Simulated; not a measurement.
Values are calculated unless marked as measured or tabulated.
Si3+, configuration [Ne] 3s1 (the NIST ground configuration).

Level of theory: Dirac Kohn-Sham, exchange-only PBE, spin-unpolarised, spherical densities, finite nucleus; Fermi nuclear charge, rms radius 3.1224 fm (a radial shooting solver on a logarithmic mesh with Libxc functionals).

Energy parts (Ry):
total: -574.62571
kinetic: 577.17015
electron-nucleus: -1344.77503
Hartree: 231.76112
exchange: -38.78195

Orbitals (lengths in bohr, moments of r in powers of bohr; <r^-3> diverges for s and p1/2):
[
 {"orbital": "1s1/2", "occ.": "2", "eigenvalue (Ry)": "-133.9781", "<r^-3>": "-", "small-component weight": "2.46e-03"},
 {"orbital": "2s1/2", "occ.": "2", "eigenvalue (Ry)": "-12.81654", "<r^-3>": "-", "small-component weight": "3.50e-04"},
 {"orbital": "2p1/2", "occ.": "2", "eigenvalue (Ry)": "-9.63449", "<r^-3>": "-", "small-component weight": "3.29e-04"},
 {"orbital": "2p3/2", "occ.": "4", "eigenvalue (Ry)": "-9.58639", "<r^-3>": "48.41", "small-component weight": "3.28e-04"},
 {"orbital": "3s1/2", "occ.": "1", "eigenvalue (Ry)": "-2.85498", "<r^-3>": "-", "small-component weight": "6.19e-05"},
 {"orbital": "3p1/2", "occ.": "0", "eigenvalue (Ry)": "-2.22250", "<r^-3>": "-", "small-component weight": "5.12e-05"},
 {"orbital": "3p3/2", "occ.": "0", "eigenvalue (Ry)": "-2.21773", "<r^-3>": "4.826", "small-component weight": "5.11e-05"}
]

The highest occupied level is 3s1/2 at -38.844 eV. For comparison, the ionisation energy in NIST's Atomic Spectra Database is 45.142 eV (measured). In exact Kohn-Sham theory the highest level is minus the ionisation energy, but local and semilocal functionals leave it too shallow, through self-interaction and a potential that decays too fast; potentials with the right tail come closer. The electron density at the nucleus is 1908 e/bohr^3.

Beside tabulated values, note that spin-unpolarised runs miss the spin-polarisation part of the exchange energy of open shells.

Run time: the calculation behind this took 0.08 s of wall time on one thread of Arm Neoverse N1. The host was shared with other jobs, which can slow a run.
